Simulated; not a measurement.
`C=[C]([AlH2])[SiH2]O` + `F[SiH](F)F` → `F[Si](F)(F)[AlH2]` + `C=C[SiH2]O`  (formal exchange of groups at the Al–C bond)

Calculated with an electronic-structure code (gas phase, PBE0-D4/def2-TZVP geometries, no zero-point term in ΔE). CCSD(T)/CBS is the MP2 limit (def2-TZVPP, def2-QZVPP) plus CCSD(T) − MP2 in def2-TZVPP, frozen cores. Functionals use def2-TZVPP. HSE06 is defined as in plane-wave codes. Each species was taken in one conformer, which may not be the lowest.

CCSD(T)/CBS gives +0.29 eV.

(1) Another level gave +0.16 eV. Which?
A. HSE06/def2-TZVPP
B. CAM-B3LYP/def2-TZVPP
C. B2PLYP/def2-TZVPP
D. PBE/def2-TZVPP

Largest T1 diagnostic among the species: 0.012.

Answers

(1) A. HSE06 0.16, PBE 0.10, B2PLYP 0.28, CAM-B3LYP 0.22 eV.

Leaving LDA and LC-ωPBE aside and taking each functional with its dispersion term where it has one, the values, not all of them listed here, spread over 0.20 eV, from PBE-D4 to B97M-V. LDA lies +0.06 eV from PBE without D4. At CCSD(T), def2-SVP lies +0.04 eV from the extrapolated value and def2-TZVPP +0.02 eV.

CCSD(T)/CBS has its own doubt, a few kJ/mol and more with outer-core shells, so smaller differences from it don't rank the levels.

Wall times of runs on species here (5 to 12 atoms): PBE-D4/def2-TZVPP single point (4 runs), 1.4 to 5.5 s each; PBE0-D4/def2-TZVP vibrational analysis (4 runs), 37 s to 4 min each. They ran on 2 to 4 threads of Arm Neoverse V1 (where recorded). Some hosts were shared, and the program was a development build.
